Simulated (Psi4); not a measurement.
Here is a job for Psi4.
```
memory 2 GB

molecule mol {
1 2
Ge    0.000000    0.000000    0.000000
}

set {
  basis aug-cc-pvdz
  reference uhf
}

energy('scf')
print_variables()
```

Question: What does this run give for the total energy, <S^2>, number of basis functions?

Answer: 
```yaml
total_energy: -2074.4861 Eh
"<S^2>": 0.760
number_of_basis_functions: 36
```

These values belong to the state on which the SCF converged, which isn't shown to be the lowest.
